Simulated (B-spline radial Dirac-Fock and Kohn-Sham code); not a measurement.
**Auger decay of the 4s hole in Ac²⁺**

System: the Ac²⁺ ion, configuration [Rn] 7s1.

Calculated with a B-spline atomic structure program, using independent-particle rates on relativistic LDA orbitals of the hole state (multipoles up to L = 3, Coulomb Auger matrix elements, transition energies from Dirac-Fock). Kinetic energies are configuration averages from the vacuum level; the two-hole energies are estimated from single-hole states.

```
transition  kinetic energy (eV)  width (meV)  share (%)
   N1-N3O1                19.07          858        6.1
   N1-N2O4                26.93         1310        9.3
   N1-N2O5                33.33         2040       14.6
   N1-N2P1                    –          178        1.3
   N1-N3O2                80.13         1020        7.3
   N1-N2P2                97.82          145        1.0
   N1-N2P3                106.0          218        1.6
   N1-N3O3                124.8          969        6.9
   N1-N3O4                218.0          848        6.0
   N1-N3O5                224.7         1060        7.6
   N1-N4O1                268.1          321        2.3
   N1-N3P1                    –          160        1.1
   N1-N3P2                288.9          162        1.2
   N1-N3P3                297.3          157        1.1
   N1-N5O1                303.6          449        3.2
   N1-N5O2                364.8          177        1.3
   N1-N5O3                409.2          139        1.0
   N1-N6N6                582.5          166        1.2
   N1-N6N7                590.2          316        2.3
   N1-N7N7                599.8          274        1.9
   N1-N6O1                632.3          376        2.7
   N1-N7O1                640.9          488        3.5
   N1-N6O3                737.8          224        1.6
   N1-N7O3                746.5          235        1.7
```

A dash stands for an energy that rests on an unreliable hole state.

Coster-Kronig rates are the weakest part of this model and often come out 1.5 to 2.5 times too large. The listed channels hold 88 % of the non-radiative rate. Summed by principal shells, of 14.1 eV in all: NNO 79.0 %, NNP 9.9 %, NNN 8.1 %, NOO 2.2 %, NOP 0.5 %, NNQ 0.4 %.
